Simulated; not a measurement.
C$_{2}$H$_{9}$GaN, charge -1, singlet, geometry from GFN2-xTB of the parent state (such geometries of metal compounds can be far from the true shape) (a state made from the parent by changing its charge) (a gas-phase anion, which may not be bound at this level); the program with CAM-B3LYP/6-31G.

Input for the program:
Input:
```yaml
crystal:
  periodic: [false, false, false]
  atoms:
    - {symbol: Ga, position_ang: [0.35565171, 0.12567504, 0.45849011]}
    - {symbol: C, position_ang: [1.05725161, 1.02823073, -1.36726847]}
    - {symbol: H, position_ang: [1.88170245, 0.47457811, -1.82071374]}
    - {symbol: H, position_ang: [1.40219734, 2.04652231, -1.17838924]}
    - {symbol: H, position_ang: [0.23567631, 1.07971697, -2.08591315]}
    - {symbol: C, position_ang: [-1.70779912, 0.52504554, 0.93187866]}
    - {symbol: H, position_ang: [-2.19629358, -0.32323370, 1.41539074]}
    - {symbol: H, position_ang: [-2.24749798, 0.75945946, 0.01096043]}
    - {symbol: H, position_ang: [-1.79289149, 1.38537280, 1.59821234]}
    - {symbol: N, position_ang: [-0.39654347, -1.79393875, -0.88360141]}
    - {symbol: H, position_ang: [-1.12887412, -1.35294866, -1.43124050]}
    - {symbol: H, position_ang: [-0.80548007, -2.58436714, -0.39589015]}
    - {symbol: H, position_ang: [0.30534776, -2.14311248, -1.52806115]}
basis:
  gaussian:
    orbitals: 6-31G
hamiltonian:
  xc: cam_b3lyp
total_charge: -1
```

Task: What does the program print? Leave out banner, timings and long lists.

Result: 
```
Functional definition: CAM-B3LYP
924 factors; integrals over basis functions are off by at most 2.2e-4 eV
347 factors; integrals over basis functions are off by at most 6.0e-6 eV
mean field evaluation 1: about -56073.4091 eV, gradient 4.5e1 eV
mean field evaluation 2: about -56074.0267 eV, gradient 4.3e1 eV
mean field evaluation 4: about -56078.4252 eV, gradient 1.2e0 eV
mean field evaluation 8: about -56078.5609 eV, gradient 9.7e-2 eV
mean field evaluation 16: about -56078.5610 eV, gradient 1.9e-4 eV
mean field -56078.56097777 eV, -2060.8491045193 hartree, gradient 3.8e-5 eV, S^2 0.000000; 0 other end points of the search recorded, 0 dependent functions left out
reference -56078.56111060 eV, -2060.8491094006 hartree; 30, 30 occupied and 44, 44 virtual orbitals, 924 factors
Total energy: -56078.56111060 eV, -2060.8491094006 hartree
```
